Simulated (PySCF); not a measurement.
H₆BP, charge +1, doublet, geometry from GFN2-xTB (a state made from the parent by changing its charge; the spin is typed, not shown lowest); PySCF with WB97X/6-31G**.

PySCF was given this input:
```python
from pyscf import gto, scf, dft

mol = gto.M(
    atom='''
B     0.452468    1.031752    0.709243
H     1.556634    1.120764    1.166773
H     0.547867    1.946340   -0.053854
H    -0.125136    0.998201    1.754775
P    -0.199921   -0.436466   -0.303201
H     0.470160   -0.696380   -1.479839
H    -1.504052   -0.327519   -0.731364
H    -0.208990   -1.653179    0.345310
''',
    basis='6-31g**',
    charge=1,
    spin=1,
    verbose=4,
)

mf = dft.UKS(mol)
mf.xc = 'wb97x'
mf.grids.atom_grid = (99, 590)
mf.grids.prune = None
mf.kernel()
```

It wrote (shortened):

```
PySCF version 2.14.0

[INPUT] verbose = 4
[INPUT] num. atoms = 8
[INPUT] num. electrons = 25
[INPUT] charge = 1
[INPUT] spin (= nelec alpha-beta = 2S) = 1
[INPUT] symmetry False subgroup None
[INPUT] Mole.unit = angstrom
[INPUT] Symbol           X                Y                Z      unit          X                Y                Z       unit  Magmom
[INPUT]  1 B      0.452468000000   1.031752000000   0.709243000000 AA    0.855040600130   1.949728708472   1.340275025765 Bohr   0.0
[INPUT]  2 H      1.556634000000   1.120764000000   1.166773000000 AA    2.941611936186   2.117937010272   2.204881419537 Bohr   0.0
[INPUT]  3 H      0.547867000000   1.946340000000  -0.053854000000 AA    1.035318582687   3.678049545286  -0.101769310712 Bohr   0.0
[INPUT]  4 H     -0.125136000000   0.998201000000   1.754775000000 AA   -0.236472768324   1.886326507267   3.316044160234 Bohr   0.0
[INPUT]  5 P     -0.199921000000  -0.436466000000  -0.303201000000 AA   -0.377795936549  -0.824801202684  -0.572966850694 Bohr   0.0
[INPUT]  6 H      0.470160000000  -0.696380000000  -1.479839000000 AA    0.888473634726  -1.315967478625  -2.796490418450 Bohr   0.0
[INPUT]  7 H     -1.504052000000  -0.327519000000  -0.731364000000 AA   -2.842246357104  -0.618921210591  -1.382077657366 Bohr   0.0
[INPUT]  8 H     -0.208990000000  -1.653179000000   0.345310000000 AA   -0.394933862773  -3.124055544882   0.652541328074 Bohr   0.0

nuclear repulsion = 59.8538015342896
number of shells = 32
number of NR pGTOs = 120
number of NR cGTOs = 62
basis = 6-31g**
ecp = {}

******** <class 'pyscf.dft.uks.UKS'> ********
method = UKS
initial guess = minao
damping factor = 0
level_shift factor = 0
DIIS = <class 'pyscf.scf.diis.CDIIS'>
diis_start_cycle = 1
diis_space = 8
diis_damp = 0
SCF conv_tol = 1e-09
SCF conv_tol_grad = None
SCF max_cycles = 50
direct_scf = True
direct_scf_tol = 1e-13
number electrons alpha = 13  beta = 12
XC library pyscf.dft.libxc version 7.1.2
    S. Lehtola, C. Steigemann, M. J. T. Oliveira, and M. A. L. Marques,  SoftwareX 7, 1–5 (2018)
XC functionals = wb97x
    J.-D. Chai and M. Head-Gordon,  J. Chem. Phys. 128, 084106 (2008)
radial grids:
    Treutler-Ahlrichs [JCP 102, 346 (1995); DOI:10.1063/1.469408] (M4) radial grids

becke partition: Becke, JCP 88, 2547 (1988); DOI:10.1063/1.454033
pruning grids: None
grids dens level: 3
symmetrized grids: False
atomic radii adjust function: <function treutler_atomic_radii_adjust>
User specified grid scheme (99, 590)
small_rho_cutoff = 0
Set gradient conv threshold to 3.16228e-05
tot grids = 467280
init E= -369.725569071168

cycle= 1 E= -369.344233308688  delta_E= 0.381  |g|= 0.192  |ddm|= 1.49
cycle= 2 E= -369.376609828357  delta_E= -0.0324  |g|= 0.0681  |ddm|= 0.353
cycle= 3 E= -369.380239076183  delta_E= -0.00363  |g|= 0.0176  |ddm|= 0.101
cycle= 4 E= -369.380764781498  delta_E= -0.000526  |g|= 0.00569  |ddm|= 0.039
cycle= 5 E= -369.380880428919  delta_E= -0.000116  |g|= 0.00277  |ddm|= 0.0159
cycle= 6 E= -369.380920506982  delta_E= -4.01e-05  |g|= 0.00146  |ddm|= 0.00971
cycle= 7 E= -369.380934016697  delta_E= -1.35e-05  |g|= 0.000551  |ddm|= 0.00693
cycle= 8 E= -369.380935868553  delta_E= -1.85e-06  |g|= 0.000184  |ddm|= 0.0028
cycle= 9 E= -369.380935986671  delta_E= -1.18e-07  |g|= 5.67e-05  |ddm|= 0.000655
cycle= 10 E= -369.380935996329  delta_E= -9.66e-09  |g|= 1.59e-05  |ddm|= 0.00021
cycle= 11 E= -369.380935996875  delta_E= -5.46e-10  |g|= 5.33e-06  |ddm|= 4.73e-05
Extra cycle  E= -369.380935996922  delta_E= -4.71e-11  |g|= 2.71e-06  |ddm|= 1.05e-05
converged SCF energy = -369.380935996922  <S^2> = 0.75447901  2S+1 = 2.004474
```
